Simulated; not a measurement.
Series BeMeX: PBE0-D4/def2-SVP single points on relaxed structures, gas phase. Core potentials for I, no spin–orbit coupling. Binding counts from free atoms in the multiplicity of their measured ground term, without zero-point energy. The structures are stationary points that may keep the symmetry of their start.

```tsv
species	atoms	state	geometry	HOMO (eV)	LUMO (eV)	gap (eV)	binding per atom (eV)	point group (within 0.1 Å)
BeMeI (CH3BeI)	6	singlet	r2SCAN-D4/def2-TZVP	-7.88	-0.33	7.55	3.39	C3v
BeMeBr (CH3BeBr)	6	singlet	PBE0-D4/def2-TZVP	-8.69	-0.01	8.69	3.51	C3v
BeMeCl (CH3BeCl)	6	singlet	PBE0-D4/def2-TZVP	-8.92	0.23	9.15	3.62	C3v
BeMe(OH) (CH4BeO)	7	singlet	PBE-D4/def2-TZVP	-8.42	0.36	8.78	3.81	–
BeMe(CN) (C2H3BeN)	7	singlet	r2SCAN-D4/def2-TZVP	-9.29	-1.40	7.90	4.25	C3v
BeMe(CCH) (C3H4Be)	8	singlet	PBE0-D4/def2-TZVP	-8.18	-0.68	7.50	4.22	C3v
BeMe(NH2) (CH5BeN)	8	singlet	r2SCAN-D4/def2-TZVP	-7.07	0.62	7.68	3.62	–
BeMe(CF3) (C2H3BeF3)	9	singlet	PBE0-D4/def2-SVP	-8.83	-0.67	8.15	3.94	–
BeMe(SiH3) (CH6BeSi)	9	singlet	r2SCAN-D4/def2-TZVP	-7.71	-0.91	6.80	3.22	C3
BeMe(SeMe) (C2H6BeSe)	10	singlet	r2SCAN-D4/def2-SVP	-6.55	-0.74	5.81	3.62	–
BeMe(OMe) (C2H6BeO)	10	singlet	r2SCAN-D4/def2-TZVP	-8.23	0.66	8.89	3.92	C3
BeMe(vinyl) (C3H6Be)	10	singlet	PBE0-D4/def2-TZVP	-7.76	-0.66	7.09	4.00	–
BeMeEt (C3H8Be)	12	singlet	PBE-D4/def2-SVP	-7.57	0.30	7.87	3.85	–
BeMe(NMe2) (C3H9BeN)	14	singlet	PBE-D4/def2-SVP	-6.13	0.59	6.72	3.89	Cs
```

The gap (eV) runs from 5.81 (BeMe(SeMe)) to 9.15 (BeMeCl).

Time and hardware: 42 of the runs behind this (inputs of 6 to 14 atoms) took 0.2 to 29 s of wall time each (median 1.9 s), on 2 to 4 threads of various AMD EPYC, Arm Neoverse and Intel Xeon processors. Among them: PBE0-D4/def2-SVP single point (14 runs, 6 to 14 atoms), 0.2 to 3.1 s each on 2 to 4 threads; r2SCAN-D4/def2-SVP relaxation (10 atoms), 20 s on 4 threads. Each time covers all that its run computed. The hosts were shared with other jobs. The program was a development build.
